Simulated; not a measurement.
Reactions of C$_{3}$H$_{2}$S, SMILES `C#CC=S`.

Isolated molecules relaxed with PBE0-D4/def2-TZVP; ΔE leaves out vibrations. CBS: MP2 limit from def2 TZ/QZ plus the TZ coupled-cluster correction, frozen cores. This one scheme is used for every species, atoms too. Functionals use def2-TZVPP. No spin–orbit coupling; open shells (•) take unrestricted orbitals. Spin–orbit coupling would lower the free atoms: a little for C, S. Bonds to Se are less sure, by a few kJ/mol each and by 10 to 20 or more in all where they break to atoms, as the def2 sets lack core-valence functions. Scalar relativity is left out up to krypton. Each species was taken in one conformer, which may not be the lowest.

```
                                   reaction  B2PLYP (eV)  CCSD/CBS(def2) (eV)
                       `C#CC=S` → `C=C=C=S`        -0.22                -0.03
                `C#CC=S` → 3 C• + 2 H• + S•        26.51                25.86
   `C#CC=S` + `C[SeH]` → `C#C[Se]C` + `C=S`         0.30                 0.23
`C#CC=S` + `NB(O)Cl` → `NB(Cl)OC=S` + `C#C`         0.36                 0.34
            `C#CC=S` + H₂S → `S=CS` + `C#C`         0.02                 0.02
      `C#CC=S` + `O=CO` → `C#COC=O` + `C=S`         1.26                 1.21
```

**Question.** Give the CCSD(T)/CBS values in the same order. (Best estimate.)

**Answer.** The program gave: -0.09, 26.58, 0.24, 0.34, 0.00, 1.24 eV.

Largest T1 diagnostic: 0.019, for `C=C=C=S`.

Wall-clock times of runs on species here (3 to 9 atoms): PBE0-D4/def2-TZVPP single point (12 runs), 0.25 to 3.6 s each; PBE0-D4/def2-TZVP vibrational analysis (11 runs), 2.9 s to 2.3 min each. They ran on 2 to 4 threads of various AMD EPYC, Arm Neoverse and Intel Xeon processors (where recorded). Some hosts were shared with other jobs. The program was a development build.
